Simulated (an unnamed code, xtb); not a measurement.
Pulling on the In1–H2 bond in H3In (SMILES [InH3]) (multiplicity 1 held, fragments rigid). Energies count from the point at 1.731 Å.
Geometry at that point (charge 0, multiplicity 1):
| atom | x (Å) | y (Å) | z (Å) |
|---|---|---|---|
| In | 0.0000 | 0.0000 | 0.0000 |
| H | 0.6866 | -0.4744 | 1.5160 |
| H | -0.3914 | 1.6604 | -0.2909 |
| H | -0.2953 | -1.1861 | -1.2251 |

| level | energy at R = 5.538 Å (kcal/mol) | minus FCI/def2-SVP | cost |
|---|---|---|---|
| GFN2-xTB | 78.72 | 8.03 | - |
| R-HF/def2-SVP | 146.83 | 76.13 | - |
| U-HF/def2-SVP | 55.34 | -15.36 | - |
| R-MP2/def2-SVP | 99.97 | 29.27 | - |
| U-MP2/def2-SVP | 67.46 | -3.24 | - |
| R-SCS-MP2/def2-SVP | 91.05 | 20.35 | - |
| U-SCS-MP2/def2-SVP | 69.76 | -0.94 | - |
| R-CCSD/def2-SVP | 76.81 | 6.11 | - |
| U-CCSD/def2-SVP | 70.32 | -0.38 | - |
| R-CCSD(T)/def2-SVP | 64.65 | -6.05 | - |
| U-CCSD(T)/def2-SVP | 70.39 | -0.31 | - |
| R-CCSDT/def2-SVP | 70.94 | 0.24 | - |
| R-CCSDT(Q)/def2-SVP | 70.39 | -0.31 | - |
| CASSCF(2,2)/def2-SVP | 65.68 | -5.02 | - |
| SC-NEVPT2 on CASSCF(2,2)/def2-SVP | 68.87 | -1.83 | ×1 |
| FIC-NEVPT4(SD) on CASSCF(2,2)/def2-SVP | 70.63 | -0.07 | ×1 |
| FIC-MRCISD on CASSCF(2,2)/def2-SVP | 70.80 | 0.10 | - |
| FIC-MRCISD+Q on CASSCF(2,2)/def2-SVP | 70.93 | 0.23 | ×1 |
| FCI/def2-SVP | 70.70 | 0.00 | - |

 Full CI is exact for the correlated electrons in its own basis alone.

The rows run from 55.34 (U-HF/def2-SVP) to 146.83 kcal/mol (R-HF/def2-SVP). In def2-SVP the value moves R-HF 146.83, R-MP2 99.97, R-CCSD 76.81, R-CCSD(T) 64.65, a shift of -82.18 from R-HF to R-CCSD(T). At 5.538 Å R-CCSD ends 6.11 kcal/mol above full CI and R-CCSD(T) falls 6.05 below it: this is a failure of these methods on a closed-shell reference once the bond is broken, not the bond's true energy.

R- and RO- levels are restricted; in cc, def2 and unpolarised 6-31G sets they are followed outwards from rest. Unrestricted levels (U-) break spin symmetry where that is lower. Active spaces are followed from a long bond inwards. Full CI gives the lowest state of the spin. Levels need not reach the same state.

Correlated levels freeze the cores. Filled d and f shells under p-block atoms count as core.

Doubts at one or more of the structures used: a restricted determinant that unrestricted orbitals would lower (R-HF/def2-SVP, R-MP2/def2-SVP, R-SCS-MP2/def2-SVP, R-CCSD/def2-SVP, R-CCSD(T)/def2-SVP, R-CCSDT/def2-SVP, R-CCSDT(Q)/def2-SVP); a spin-contaminated determinant (U-HF/def2-SVP, U-MP2/def2-SVP, U-SCS-MP2/def2-SVP, U-CCSD/def2-SVP, U-CCSD(T)/def2-SVP); other coupled-cluster roots lie near (R-CCSD/def2-SVP, R-CCSD(T)/def2-SVP, R-CCSDT/def2-SVP, R-CCSDT(Q)/def2-SVP); T1 above 0.05 (R-CCSD/def2-SVP, R-CCSD(T)/def2-SVP, R-CCSDT/def2-SVP, R-CCSDT(Q)/def2-SVP).

The values were computed with the unnamed code (Gaussian basis) for Hartree–Fock, density functionals and correlated methods; xtb for the GFN methods.  In def2 rows elements past Kr take small-core potentials, without spin–orbit coupling. The GFN methods have no spin term and hold the electronic entropy of 300 K.

Costs are rough ratios of core time to FIC-NEVPT4(SD) on CASSCF(2,2)/def2-SVP (about 1.0 s over the structures, on one shared machine); a dash marks a level with no comparable run of its own.

The unnamed code is a first-principles code.
